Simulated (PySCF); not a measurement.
Species: (H2In-mu-CCH)2, C4H6In2.
Bonds: In1–C4, In1–C9, C4–C5, C4–In6, In6–C9, C9–C10. Hydrogens: H2, H3 on In1; H11 on C5; H7, H8 on In6; H12 on C10.

Computed, not measured: PBE0-D3(BJ)/def2-SVP geometry optimisation, gas phase, def2 core potentials past Kr (PySCF).

Task: List the bond lengths, angles and torsions at this level.

Result: 
| bond | length (Å) |
| --- | --- |
| In1–H2 and 3 like bonds | 1.714 |
| In1–C4, In6–C9 | 2.309 |
| In1–C9, C4–In6 | 2.338 |
| C4–C5, C9–C10 | 1.228 |
| C5–H11, C10–H12 | 1.078 |

Bonds in one row agree within 0.01 Å and their mean is given. A selection of angles:
| angle | degrees |
| --- | --- |
| H2–In1–H3 | 135.7 |
| H2–In1–C4 | 105.7 |
| C4–In1–C9 | 90.9 |
| In1–C4–C5 | 139.3 |
| In1–C4–In6 | 89.0 |
| C5–C4–In6 | 131.7 |
| C4–C5–H11 | 179.9 |

Dihedral angles: C9–In1–C4–C5 -179° (antiperiplanar); C4–In1–C9–In6 0° (synperiplanar); In1–C4–In6–C9 0° (synperiplanar); C4–In6–C9–In1 0° (synperiplanar).

In1 (indium bonded to 2 C and 2 H) has angles from 90.9° to 135.7°. The 6 heavy atoms lie in one plane (0.006 Å rms). The 4 C–In bonds span 2.308 Å (In6–C9) to 2.338 Å (In1–C9), a spread of 0.030 Å.

Point group: C2h (every atom within 0.08 Å of its image). No frequency check. One conformer, not necessarily the lowest.

Time: 2.8 min wall; peak memory 0.51 GiB. Hardware: Arm Neoverse V1, one thread (shared host). That covers the optimisation of the geometry.
